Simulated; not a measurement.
One elementary step

Start structure (C2H8BN, singlet), relaxed at PBE0-D4/def2-TZVP:

B1  (-0.259, -0.602, 0.253)
C2  (0.759, -1.694, 0.738)
N3  (0.163, 0.618, -0.261)
C4  (-0.669, 1.696, -0.737)
H5  (1.153, 0.805, -0.324)
H6  (-1.446, -0.787, 0.312)
H7  (0.610, -2.629, 0.186)
H8  (0.583, -1.943, 1.790)
H9  (1.810, -1.407, 0.633)
H10  (-0.509, 2.615, -0.164)
H11  (-0.481, 1.919, -1.792)
H12  (-1.715, 1.408, -0.632)
(Å)

The step: C₂H₈BN ([CH3][BH][NH][CH3]) → CH₄BN ([BH][N][CH3]) + CH₄; bonds formed: C2–H5; bonds broken: B1–C2, N3–H5. Computed with an electronic-structure code (basis: def2-TZVPP and def2-QZVPP); correlated methods freeze the cores. Extrapolation: Hartree–Fock as exp(−7.88 √X), correlation as X^−2.97. Energies below are by CCSD(T) at an estimated basis limit (MP2 extrapolated from triple and quadruple zeta, plus CCSD(T) − MP2 in triple zeta).

(1) What are the electronic barrier and the energy of the step, from the start structure to the end structure? (To be estimated.)

T1 diagnostic: at most 0.013. The end structure is not quite a true minimum (one mode of 26i cm⁻¹).

Results:

(1) The calculation gives: Barrier 3.503 eV; step energy 1.240 eV (uphill); reverse barrier, their difference, 2.263 eV. Barrier and step energy count from the start structure, the reverse barrier from the end structure.

The saddle point: One imaginary mode of 1256i cm⁻¹.
| pair | start (Å) | saddle (Å) | end (Å) |
| --- | --- | --- | --- |
| C2–H5 | 2.74 | 1.29 | 1.09 |
| B1–C2 | 1.57 | 1.81 | 4.30 |
| N3–H5 | 1.01 | 1.44 | 2.85 |

Zero-point energy (harmonic, PBE0-D4): ZPE is 2.859 eV at the start and 2.642 eV at the saddle, so the barrier goes from 3.503 to 3.286 eV.

First-order rate constant out of the start structure at 498 K by transition-state theory, with harmonic vibrational free energies alone and no tunnelling: ΔA‡ = 3.273 eV, so k = (kB T/h) exp(−ΔA‡/kB T) ≈ 10^-20 s⁻¹ (an order of magnitude at best: rotation, the number of equivalent paths and anharmonicity are left out).

Labels in which every atom is bracketed show which atoms are joined, not bond orders.

For scale, one of the runs: CCSD(T)/def2-TZVPP, 236 basis functions, launched by `dft run in.yaml --threads 4 --pin off --events-out ev --progress --plain --max-ram 9574MiB`. The run took 28 s on 4 CPU threads of an Intel Xeon 6975P-C (shared host), with 4.8 GiB of host memory at its peak.
